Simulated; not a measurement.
Cost and result for the atomization energy of CH$_{3}$Al$_{2}$I, SMILES `[I][Al]1[CH2][AlH]1` (7 atoms, 7 bonds).

The species carries charge 0 and has multiplicity 1. Correlated methods include outer-core shells of I, which these sets cover unevenly. I: def2 effective core potential. Geometry: relaxed with PBE0-D4/def2-TZVP. Program: an electronic-structure code. All runs use 2 threads of an Arm Neoverse V1 on a shared host. Times are those of one run each, without the atoms' runs, and a repeat can differ threefold. Electronic energies, without spin–orbit coupling; frozen cores. CCSD(T)/CBS adds CCSD(T) − MP2 in def2-TZVPP to the MP2 limit, and its time is that of the two runs behind it. T1 = 0.011. With those shells the extrapolation isn't a true limit. B3LYP takes the VWN-RPA correlation (the form of Gaussian; ORCA's B3LYP/G). HSE06 is the plane-wave form, built on full-range PBE exchange.

CCSD(T)/CBS is a level of theory with its own doubt, some kJ/mol a heavy atom from the limit and from the frozen cores, so smaller differences don't rank the functionals.

| level | functions | wall time |
| --- | --- | --- |
| BLYP-D4/def2-TZVPP | 207 | 3.1 s |
| PBE-D4/def2-TZVPP (with forces) | 207 | 3.7 s |
| PBE0-D4/def2-TZVPP | 207 | 4.4 s |
| CCSD(T)/def2-SVP | 91 | 4.8 s |
| HSE06-D4/def2-TZVPP | 207 | 5.5 s |
| CAM-B3LYP-D4/def2-TZVPP | 207 | 5.5 s |
| B3LYP-D4/def2-TZVPP (with forces) | 207 | 7 s |
| r2SCANh-D4/def2-TZVPP | 207 | 8 s |
| PBE-QIDH/def2-TZVPP | 207 | 9 s |
| B97M-V/def2-TZVPP | 207 | 15 s |
| MP2/def2-QZVPP | 369 | 28 s |
| CCSD(T)/def2-TZVPP | 207 | 120 s |
| CCSD(T)/CBS(def2) | – | 2.4 min |

Problem. What atomization energy does each give, and how far from CCSD(T)/CBS? (Best estimate.)

Solution. The program gave:
```tsv
level	atomization (kcal/mol)	difference from CCSD(T)/CBS	per bond
BLYP-D4/def2-TZVPP	462.5	-13.5	-1.9
PBE-D4/def2-TZVPP (with forces)	479.8	3.8	0.5
PBE0-D4/def2-TZVPP	474.2	-1.8	-0.3
CCSD(T)/def2-SVP	442.1	-33.9	-4.8
HSE06-D4/def2-TZVPP	474.7	-1.3	-0.2
CAM-B3LYP-D4/def2-TZVPP	466.0	-10.0	-1.4
B3LYP-D4/def2-TZVPP (with forces)	466.2	-9.8	-1.4
r2SCANh-D4/def2-TZVPP	476.3	0.3	0.0
PBE-QIDH/def2-TZVPP	473.4	-2.6	-0.4
B97M-V/def2-TZVPP	480.9	4.9	0.7
MP2/def2-QZVPP	479.7	3.7	0.5
CCSD(T)/def2-TZVPP	460.6	-15.4	-2.2
CCSD(T)/CBS(def2)	476.0	0.0	0.0
```

From r2SCAN to r2SCAN0 (25 % exact exchange), in def2-TZVPP and without D4, the atomization energy moves by −7.6 kcal/mol: exact exchange takes away binding that semilocal exchange gives to molecules. The D4 term adds +6.3 kcal/mol with B3LYP and +3.3 kcal/mol with PBE0; it sums over pairs of atoms, weighted by their polarisabilities, and B3LYP, whose exchange is more repulsive, gets the larger term. In def2-TZVPP, CCSD(T) changes the Hartree–Fock value by +120.3 kcal/mol (the triples alone add +10.1 kcal/mol) and MP2 changes it by +130.5 kcal/mol; breaking electron pairs costs correlation energy, which Hartree–Fock lacks.

Spin–orbit coupling would lower the free I atoms strongly, and the atomization energy with them, by more than many differences here.
